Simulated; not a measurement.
Problem. Species: Cf45+. Configuration: [Kr] 4d10 4f7 (the NIST ground configuration). Method: Dirac Kohn-Sham, LB94 model potential, spin-unpolarised, spherical densities, finite nucleus; open shells fill j = l - 1/2 first; Fermi nuclear charge, rms radius 5.84 fm (estimated from 0.836 A^(1/3) + 0.57 fm); computed with a radial shooting solver on a logarithmic mesh with Libxc functionals. Some entries of the table are withheld. Estimate them.

orbital  occ.  eigenvalue (hartree)  r(max) (bohr)
1s1/2       2             -5051.315            (1)
2s1/2       2             -1024.825        0.04392
2p1/2       2                   (2)        0.03066
2p3/2       4                   (3)        0.04044
3s1/2       2             -315.5560         0.1243
3p1/2       2                   (4)         0.1144
3p3/2       4                   (5)         0.1335
3d3/2       4             -233.2303         0.1021
3d5/2       6             -224.2151         0.1071
4s1/2       2             -129.5509            (6)
4p1/2       2                   (7)         0.2657
4p3/2       4                   (8)         0.2995
4d3/2       4             -99.31624         0.2841
4d5/2       6             -96.75554         0.2932
4f5/2       6             -83.88164            (9)
4f7/2       1             -83.11022           (10)
5s1/2       0             -69.90967         0.5102
5p1/2       0             -66.90063         0.5128
5p3/2       0             -61.60699         0.5617

Solution. 
(1) 1s1/2 r(max) (bohr): 0.007206
(2) 2p1/2 eigenvalue (hartree): -994.9382
(3) 2p3/2 eigenvalue (hartree): -799.9055
(4) 3p1/2 eigenvalue (hartree): -301.5452
(5) 3p3/2 eigenvalue (hartree): -255.4968
(6) 4s1/2 r(max) (bohr): 0.2712
(7) 4p1/2 eigenvalue (hartree): -123.0910
(8) 4p3/2 eigenvalue (hartree): -109.5623
(9) 4f5/2 r(max) (bohr): 0.2383
(10) 4f7/2 r(max) (bohr): 0.2421

Time and hardware: the calculation behind this took 0.16 s on one thread (processor not recorded).
